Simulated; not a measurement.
Results of a calculation; reference values are marked as such.
Neutral darmstadtium, 110 electrons, occupied as [Rn] 5f14 6d9 7s1 (a chosen configuration; the ground configuration is not known). Code: a radial shooting solver on a logarithmic mesh with Libxc functionals. Model: Dirac Kohn-Sham, BP86, spin-unpolarised, spherical densities, point nucleus; open shells fill j = l - 1/2 first.

Radial electron density D(r) = 4 pi r^2 rho(r):

```
   r/bohr * D(r) (the largest magnitude, 224, reaches the edge; | marks zero)
0.0007464 |            *
 0.001028 |                *
 0.001427 |                       *
 0.001965 |                              *
 0.002706 |                                     *
 0.003757 |                                            *
 0.005173 |                                               *
 0.007182 |                                              *
  0.00989 |                                          *
  0.01373 |                                       *
  0.01891 |                                           *
  0.02625 |                                                   *
  0.03614 |                                                    *
  0.04978 |                                             *
   0.0691 |                                                *
  0.09516 |                                                      *
   0.1321 |                                         *
   0.1819 |                                       *
   0.2525 |                                      *
   0.3478 |                    *
   0.4828 |                *
   0.6648 |             *
   0.9156 |       *
    1.271 |   *
     1.75 | *
     2.43 |*
    3.346 *
    4.645 *
    6.397 *
     8.88 *
```

D(r) has 5 maxima, at r = 0.00579, 0.0315, 0.0914, 0.217, 0.498 bohr, and minima at 0.0137, 0.0557, 0.158, 0.428 bohr, inside which lie 2.22, 10.57, 30.24, 63.51 electrons.

The calculation behind this needed 0.25 s on one thread (processor not recorded).
